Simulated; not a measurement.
The numbers below are computed, except where a source is named.
Species: At II. Configuration: [Hg] 6p4.

Code: a radial shooting solver on a logarithmic mesh with Libxc functionals. Model: Dirac Kohn-Sham, PBEsol, spin-unpolarised, spherical densities, point nucleus; open shells are shared between the two j in proportion to 2j + 1; speed of light set to 685.18 atomic units (5 times the physical value, a model run).

Energy parts (hartree):
part                       energy
total                 -21319.5572
kinetic                21423.2610
electron-nucleus      -50762.3746
Hartree                 8399.4832
exchange-correlation    -379.9267

Orbitals (lengths in bohr, moments of r in powers of bohr):
orbital,occ.,eigenvalue (hartree),<r>,<r^4>,small-component weight
1s1/2,2,-3141.360,0.01771,4.452e-07,3.81e-03
2s1/2,2,-535.5868,0.07435,0.00007038,8.51e-04
2p1/2,2,-516.5478,0.06269,0.00004375,8.56e-04
2p3/2,4,-513.6075,0.06303,0.00004451,8.52e-04
3s1/2,2,-130.2233,0.1866,0.002336,2.91e-04
3p1/2,2,-121.0939,0.1773,0.002045,2.89e-04
3p3/2,4,-120.4424,0.1779,0.002070,2.88e-04
3d3/2,4,-103.4563,0.1547,0.001349,2.84e-04
3d5/2,6,-103.2795,0.1549,0.001355,2.84e-04
4s1/2,2,-30.36935,0.4051,0.04871,9.98e-05
4p1/2,2,-26.30004,0.4066,0.05127,9.62e-05
4p3/2,4,-26.13986,0.4078,0.05189,9.57e-05
4d3/2,4,-18.63035,0.4090,0.05753,8.82e-05
4d5/2,6,-18.59150,0.4094,0.05776,8.80e-05
4f5/2,6,-8.34864,0.4097,0.07321,7.46e-05
4f7/2,8,-8.33848,0.4099,0.07336,7.46e-05
5s1/2,2,-5.81898,0.8770,1.051,2.81e-05
5p1/2,2,-4.38127,0.9302,1.378,2.50e-05
5p3/2,4,-4.34861,0.9332,1.397,2.48e-05
5d3/2,4,-1.95920,1.105,3.106,1.78e-05
5d5/2,6,-1.95338,1.106,3.122,1.77e-05
6s1/2,2,-0.85738,2.146,39.37,5.05e-06
6p1/2,1.33333,-0.53492,2.520,79.05,3.58e-06
6p3/2,2.66667,-0.53116,2.530,80.28,3.55e-06

The highest occupied level is 6p3/2 at -14.454 eV. The density falls to 0.001 e/bohr^3 at r = 4.40 bohr.

The calculation behind this needed 0.21 s of wall time on one thread (processor not recorded).
